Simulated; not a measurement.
Valence configurations of neutral radium (all share [Rn]). Method: Dirac Kohn-Sham, PBE, spin-unpolarised, spherical densities, finite nucleus; open shells fill j = l - 1/2 first; Fermi nuclear charge, rms radius 5.7211 fm; computed with a radial shooting solver on a logarithmic mesh with Libxc functionals. Energies are relative to 7s2; eigenvalues in eV.

valence,E (eV),e(5f5/2),e(6d3/2),e(7p1/2),e(7s1/2)
7s2,0.000,-,-,-,-3.279
7p2,4.125,-,-,-2.171,-
5f0.5 7s1.5,1.975,-0.279,-,-,-4.842
5f1 7s1,4.429,-0.377,-,-,-5.459
6d1 7p1,3.756,-,-1.817,-1.641,-
7s1 7p1,2.025,-,-,-1.772,-3.836
6d1 7s1,1.851,-,-1.186,-,-3.058
7s1.5 7p0.5,1.002,-,-,-1.544,-3.570
6d2,3.733,-,-1.051,-,-

NIST lists [Rn] 7s2 as the ground configuration; this level of theory agrees among the configurations tried. The energies are those of spherical spin-averaged densities, not of single terms.

Timing: 9 timed runs behind this took 0.13 to 0.37 s of wall time each (median 0.15 s), on one thread (processor not recorded).
